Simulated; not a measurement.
Values are calculated unless marked as measured or tabulated.
Ionisation of the americium ion Am2+, [Rn] 5f7, to [Rn] 5f6 as the strength of local exchange is varied. Code: a radial shooting solver on a logarithmic mesh with Libxc functionals. Model: Dirac Kohn-Sham, Slater X-alpha exchange (alpha = 2/3 is LDA exchange), no correlation, spin-unpolarised, spherical densities, finite nucleus; open shells fill j = l - 1/2 first; Fermi nuclear charge, rms radius 5.9048 fm.

alpha  E(Am2+) (hartree)  exchange (hartree)  IE (eV)  -e of the level emptied (eV)  <r> of it (bohr)
0.621        -30437.3392           -448.9873   19.339                13.039 (5f7/2)             1.395
0.667        -30470.6166           -482.7976   20.270                13.847 (5f7/2)             1.374
0.78         -30552.5245           -566.1729   22.670                15.962 (5f7/2)             1.327
0.891        -30633.2056           -648.5139   25.173                18.207 (5f7/2)             1.287
1.02         -30727.2468           -744.7554   28.255                21.011 (5f7/2)             1.246

NIST Atomic Spectra Database: 21.7 +/- 0.4 eV (semi-empirical). The Delta-SCF value meets it near alpha = 0.73. Spin polarisation and multiplet splitting are left out, so open shells lie too high by an amount that depends on their filling.

Beside tabulated values, note that spin-unpolarised runs miss the spin-polarisation part of the exchange energy of open shells.

Time and hardware: 10 timed runs behind this took 0.38 to 0.43 s of wall time each (median 0.41 s), on one thread (processor not recorded).
